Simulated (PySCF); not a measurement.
A geometry optimisation, step by step.

Compound: C₅H₇B.
SMILES with atom numbers: `[CH:1]#[C:2][C:3](=[CH2:4])[BH:5][CH3:6]` (hydrogens: H7 on C1; H8, H9 on C4; H10 on B5; H11, H12, H13 on C6)

Method: PBE0-D3(BJ)/def2-SVP geometry optimisation, gas phase in PySCF 2.14.0; density fitting, grid level 1; the optimiser is geomeTRIC in internal coordinates, started from a GFN2-xTB structure with every atom displaced at random (about 0.01 Å). The frame can shift and turn from step to step; on so coarse a grid that alone can change the energy by a few meV, and forces under 0.02 eV/Å are noise.

Step 0: E = -5960.9618 eV, largest atomic force 3.000 eV/Å
```
atom  x, y, z in Å  |  force x, y, z in eV/Å
C1      1.579    1.927    0.128    0.780   2.374   0.077
C2      1.149    0.818    0.082   -0.938  -2.006  -0.089
C3      0.628   -0.506    0.021    1.725  -0.674   0.000
C4      1.561   -1.517    0.028   -2.967   0.439  -0.060
B5     -0.896   -0.738   -0.049   -0.368   1.310   0.143
C6     -1.904    0.476   -0.067    0.136  -0.858   0.833
H7      1.927    2.937    0.159    0.145   0.209   0.023
H8      1.210   -2.538   -0.017   -0.100  -0.553  -0.039
H9      2.594   -1.355    0.094    1.824   0.408   0.084
H10    -1.294   -1.836   -0.092   -0.327  -1.110  -0.096
H11    -1.468    1.423    0.222    0.350   0.544   0.100
H12    -2.279    0.581   -1.073   -0.308   0.070  -0.941
H13    -2.802    0.309    0.553    0.049  -0.153  -0.036
```

Step 1: E = -5961.1379 eV, largest atomic force 0.897 eV/Å
```
atom  x, y, z in Å  |  force x, y, z in eV/Å
C1      1.685    1.957    0.123   -0.081  -0.097  -0.070
C2      1.237    0.828    0.084    0.090   0.109   0.038
C3      0.667   -0.481    0.071   -0.462   0.032   0.103
C4      1.418   -1.565    0.363    0.874   0.044  -0.200
B5     -0.876   -0.673   -0.157    0.067  -0.155   0.056
C6     -1.898    0.492   -0.279   -0.058   0.232  -0.114
H7      2.081    2.953    0.148    0.036   0.061   0.002
H8      0.995   -2.572    0.366   -0.091   0.000   0.019
H9      2.508   -1.462    0.545   -0.499  -0.148   0.077
H10    -1.260   -1.826   -0.221    0.039   0.060  -0.016
H11    -1.495    1.478   -0.001   -0.013  -0.028  -0.018
H12    -2.235    0.561   -1.336    0.088  -0.073   0.107
H13    -2.819    0.293    0.293    0.010  -0.036   0.016
```

Step 2: E = -5961.1524 eV, largest atomic force 0.171 eV/Å
```
atom  x, y, z in Å  |  force x, y, z in eV/Å
C1      1.649    1.973    0.116   -0.020   0.023  -0.053
C2      1.219    0.837    0.099    0.041  -0.012   0.115
C3      0.665   -0.482    0.095    0.062   0.001  -0.020
C4      1.435   -1.569    0.339   -0.106   0.035  -0.020
B5     -0.871   -0.687   -0.134    0.055   0.072  -0.020
C6     -1.872    0.496   -0.272   -0.084   0.033   0.017
H7      2.032    2.976    0.122    0.007  -0.011   0.002
H8      0.955   -2.551    0.310    0.134  -0.092   0.053
H9      2.505   -1.511    0.576   -0.109  -0.011  -0.060
H10    -1.255   -1.837   -0.208    0.006   0.026  -0.001
H11    -1.460    1.479   -0.001    0.003  -0.028  -0.004
H12    -2.189    0.550   -1.332    0.020  -0.038  -0.005
H13    -2.802    0.311    0.290   -0.007   0.002  -0.005
```

Step 3: E = -5961.1575 eV, largest atomic force 0.153 eV/Å
```
atom  x, y, z in Å  |  force x, y, z in eV/Å
C1      1.676    1.969    0.126   -0.010   0.041  -0.041
C2      1.235    0.837    0.116    0.012  -0.040   0.092
C3      0.665   -0.475    0.108    0.035  -0.045  -0.047
C4      1.432   -1.571    0.329   -0.123   0.081   0.042
B5     -0.872   -0.665   -0.123   -0.032  -0.048  -0.028
C6     -1.897    0.497   -0.276    0.051   0.020   0.058
H7      2.072    2.967    0.125   -0.002  -0.023   0.006
H8      0.988   -2.571    0.310   -0.038   0.029  -0.011
H9      2.498   -1.502    0.556    0.115   0.013  -0.032
H10    -1.248   -1.816   -0.199   -0.020  -0.022   0.002
H11    -1.507    1.491   -0.014   -0.002   0.010  -0.001
H12    -2.202    0.526   -1.339    0.003  -0.020  -0.036
H13    -2.828    0.297    0.280    0.012   0.002  -0.006
```

Step 4: E = -5961.1594 eV, largest atomic force 0.041 eV/Å
```
atom  x, y, z in Å  |  force x, y, z in eV/Å
C1      1.659    1.968    0.130   -0.016   0.005  -0.030
C2      1.224    0.834    0.123    0.004   0.001   0.034
C3      0.658   -0.480    0.111    0.002  -0.037   0.001
C4      1.431   -1.570    0.329    0.018  -0.009  -0.014
B5     -0.878   -0.676   -0.118    0.001   0.037   0.006
C6     -1.885    0.500   -0.276   -0.016  -0.008   0.013
H7      2.052    2.967    0.128    0.006  -0.002   0.009
H8      0.992   -2.571    0.316   -0.029   0.018  -0.011
H9      2.504   -1.494    0.529    0.039   0.000   0.011
H10    -1.263   -1.826   -0.190   -0.002   0.003   0.007
H11    -1.480    1.490   -0.020    0.002  -0.005  -0.002
H12    -2.186    0.525   -1.342   -0.004  -0.006  -0.015
H13    -2.819    0.317    0.279   -0.005   0.005  -0.008
```

Step 5: E = -5961.1601 eV, largest atomic force 0.068 eV/Å
```
atom  x, y, z in Å  |  force x, y, z in eV/Å
C1      1.663    1.970    0.137   -0.015  -0.005  -0.018
C2      1.229    0.836    0.133    0.006   0.015   0.010
C3      0.662   -0.477    0.118   -0.008   0.059   0.014
C4      1.434   -1.569    0.325    0.001  -0.054  -0.042
B5     -0.875   -0.670   -0.108   -0.007  -0.013   0.009
C6     -1.889    0.498   -0.280    0.017   0.007  -0.008
H7      2.057    2.969    0.136    0.006   0.006   0.008
H8      0.979   -2.563    0.305    0.027  -0.017   0.008
H9      2.512   -1.506    0.512   -0.026   0.004   0.012
H10    -1.259   -1.821   -0.171   -0.001  -0.003   0.008
H11    -1.490    1.493   -0.036   -0.002   0.003  -0.002
H12    -2.187    0.506   -1.347    0.002  -0.001   0.004
H13    -2.824    0.317    0.274    0.000  -0.001  -0.002
```

Step 6: E = -5961.1607 eV, largest atomic force 0.026 eV/Å
```
atom  x, y, z in Å  |  force x, y, z in eV/Å
C1      1.654    1.973    0.142   -0.006   0.000  -0.007
C2      1.225    0.837    0.141    0.015  -0.018   0.010
C3      0.662   -0.478    0.124   -0.013   0.016   0.002
C4      1.435   -1.573    0.317    0.010  -0.001  -0.012
B5     -0.876   -0.671   -0.097   -0.005   0.001  -0.004
C6     -1.884    0.500   -0.282    0.004  -0.006  -0.011
H7      2.045    2.973    0.141    0.002   0.003   0.005
H8      0.982   -2.568    0.293    0.010  -0.003   0.007
H9      2.513   -1.510    0.501   -0.012   0.002  -0.003
H10    -1.263   -1.821   -0.151    0.000   0.000   0.009
H11    -1.481    1.497   -0.051   -0.002   0.002   0.000
H12    -2.179    0.494   -1.351    0.001   0.004   0.005
H13    -2.821    0.330    0.271   -0.003   0.001  -0.001
```

Step 7: E = -5961.1611 eV, largest atomic force under 0.02 eV/Å
```
atom  x, y, z in Å  |  force x, y, z in eV/Å
C1      1.653    1.972    0.150    0.003   0.005   0.007
C2      1.224    0.835    0.150   -0.009   0.007  -0.010
C3      0.659   -0.479    0.130    0.014  -0.010   0.004
C4      1.437   -1.573    0.307   -0.010  -0.003   0.009
B5     -0.880   -0.670   -0.086    0.006   0.004  -0.005
C6     -1.884    0.501   -0.287    0.001  -0.012  -0.010
H7      2.046    2.971    0.153   -0.001  -0.003   0.002
H8      0.991   -2.571    0.284   -0.006   0.000   0.000
H9      2.516   -1.504    0.482    0.004   0.002  -0.009
H10    -1.271   -1.820   -0.126    0.002   0.001   0.008
H11    -1.479    1.500   -0.071    0.000   0.001   0.003
H12    -2.177    0.479   -1.356   -0.002   0.007   0.002
H13    -2.824    0.342    0.267   -0.002   0.001   0.000
```

Task: Summarise the path.

Result: The energy falls by 0.1993 eV from step 0 to step 7; nine tenths of that is first reached at step 2. It falls at every step. The largest force goes from 3.000 to under 0.02 eV/Å. Among the bonds C4–H9 changes most (a near tie, within 0.001 Å, with another), from 1.047 to 1.095 Å; the atoms move by 0.081 Å rms after alignment.

The cost below is that of the whole optimisation. Time: 41 s wall; peak memory 0.51 GiB. Hardware: one thread of an Arm Neoverse V1, shared host with 32 logical CPUs at a one-minute load of 33.
